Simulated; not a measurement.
Problem. All-electron atom: Np in [Rn] 5f(5/2: 4, 7/2: 0) 6d(3/2: 1, 5/2: 0) 7s2 (the NIST ground configuration). Calculated with a radial shooting solver on a logarithmic mesh with Libxc functionals: Dirac Kohn-Sham, PBE, spin-unpolarised, spherical densities, finite nucleus; Fermi nuclear charge, rms radius 5.7436 fm. Some entries of the table are withheld. Estimate them.

| orbital | occ. | eigenvalue (eV) | <r^2> (bohr^2) | <1/r> (bohr^-1) |
|---|---|---|---|---|
| 1s1/2 | 2 | -118734.5 | 0.0002542 | 124.8 |
| 2s1/2 | 2 | -22268.30 | 0.003737 | 31.65 |
| 2p1/2 | 2 | -21504.27 | 0.002565 | 31.64 |
| 2p3/2 | 4 | -17465.67 | 0.003729 | 23.08 |
| 3s1/2 | 2 | -5641.652 | 0.02417 | 11.51 |
| 3p1/2 | 2 | -5288.675 | 0.02167 | 11.42 |
| 3p3/2 | 4 | -4355.551 | 0.02778 | 9.158 |
| 3d3/2 | 4 | (1) | 0.02081 | 9.062 |
| 3d5/2 | 6 | (2) | 0.02244 | 8.610 |
| 4s1/2 | 2 | (3) | 0.1119 | 4.934 |
| 4p1/2 | 2 | -1286.416 | 0.1113 | 4.827 |
| 4p3/2 | 4 | -1041.820 | 0.1386 | 4.049 |
| 4d3/2 | 4 | -784.2731 | 0.1377 | 3.870 |
| 4d5/2 | 6 | -739.4174 | 0.1463 | 3.712 |
| 4f5/2 | 6 | -400.8194 | 0.1392 | 3.449 |
| 4f7/2 | 8 | -389.0207 | 0.1434 | 3.389 |
| 5s1/2 | 2 | -323.1965 | 0.4781 | 2.196 |
| 5p1/2 | 2 | -260.1628 | 0.5181 | 2.085 |
| 5p3/2 | 4 | -201.5508 | 0.6453 | 1.796 |
| 5d3/2 | 4 | (4) | 0.8146 | 1.574 |
| 5d5/2 | 6 | (5) | 0.8694 | 1.514 |
| 6s1/2 | 2 | -49.2186 | 2.324 | 0.9252 |
| 6p1/2 | 2 | -30.9134 | 2.926 | 0.8184 |
| 6p3/2 | 4 | -21.3929 | 3.897 | 0.6948 |
| 5f5/2 | 4 | -4.3052 | 2.480 | 0.9659 |
| 7s1/2 | 2 | -4.2310 | 18.37 | 0.3116 |
| 5f7/2 | 0 | -3.3535 | 2.701 | 0.9360 |
| 6d3/2 | 1 | -2.4705 | 12.00 | 0.4152 |
| 6d5/2 | 0 | -1.9687 | 14.06 | 0.3854 |

Solution. 
(1) 3d3/2 eigenvalue (eV): -3789.814
(2) 3d5/2 eigenvalue (eV): -3601.554
(3) 4s1/2 eigenvalue (eV): -1447.058
(4) 5d3/2 eigenvalue (eV): -108.7933
(5) 5d5/2 eigenvalue (eV): -100.0706

Run time: the run behind this took 3.3 s of wall time on one thread (processor not recorded).
